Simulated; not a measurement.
Reactions of FGeH3S (`[F][GeH2][SH]`).

Computed with an electronic-structure code on PBE0-D4/def2-TZVP structures; ΔE is electronic, products minus reactants. CCSD(T)/CBS is the MP2 limit (def2-TZVPP, def2-QZVPP) plus CCSD(T) − MP2 in def2-TZVPP, frozen cores. This one scheme is used for every species, atoms too. DFT in def2-TZVPP. B3LYP here is the variant with VWN-RPA as its local correlation; programs differ in this. Open shells (•) are unrestricted, without spin–orbit coupling. Spin–orbit coupling would lower the free atoms: a little for F. Bonds to Br, Ge, Se are less sure, by a few kJ/mol each and by 10 to 20 or more in all where they break to atoms, as the def2 sets lack core-valence functions. Scalar relativity is left out up to krypton. One conformer a species, not always the lowest.

```csv
reaction,B3LYP-D4 (eV),ωB97M-V (eV),ωB97X-V (eV)
`[F][GeH2][SH]` + `C[SeH]` → `C[Se][GeH2][F]` + H₂S,-0.14,-0.12,-0.11
`[F][GeH2][SH]` + `[F][AlH][CH2][SiH3]` → `[SiH3][CH2][GeH2][SH]` + `[F][AlH][F]`,-1.06,-1.05,-1.03
`[F][GeH2][SH]` + HBr → `[F][GeH2][Br]` + H₂S,-0.33,-0.33,-0.33
`[F][GeH2][SH]` + NH₃ → `[NH2][GeH2][F]` + H₂S,0.33,0.31,0.29
`[F][GeH2][SH]` → F• + `[SH][GeH2]`•,5.38,5.52,5.60
`[F][GeH2][SH]` + PH₃ → `[PH2][GeH2][SH]` + H–F,0.40,0.42,0.47
`[F][GeH2][SH]` + `C[Si](F)(S)S` → `[CH3][GeH2][F]` + `F[Si](S)(S)S`,0.06,0.06,0.06
`[F][GeH2][SH]` + `CBBF` → `F[BH][GeH2][SH]` + `CBF`,-1.03,-1.04,-0.97
`[F][GeH2][SH]` + `C[SiH2]C(O)(F)F` → `[OH][GeH]([F])[SH]` + `C[SiH2]C(F)F`,-0.54,-0.50,-0.50
`[F][GeH2][SH]` + H₂ → `[SH][GeH3]` + H–F,0.51,0.49,0.51
```

(1) Give the CCSD(T)/CBS values in the same order. (Best estimate.)

Largest T1 diagnostic: 0.014, for `[SH][GeH2]`•.

## Answers

(1) The program gave: -0.15, -1.17, -0.31, 0.30, 5.66, 0.31, 0.03, -1.06, -0.58, 0.42 eV.

Wall times of runs on species here (2 to 12 atoms): PBE0-D4/def2-TZVPP single point (26 runs), 0.05 to 4.6 s each; wB97X-V/def2-TZVPP single point (26 runs), 0.15 to 14 s each; MP2/def2-QZVPP single point (17 runs), 7.5 to 34 s each; PBE0-D4/def2-TZVP vibrational analysis (22 runs), 0.15 s to 2.7 min each. They ran on 2 to 4 threads of various AMD EPYC, Arm Neoverse and Intel Xeon processors (where recorded). Some hosts were shared, so the times are rough. The program was a development build.
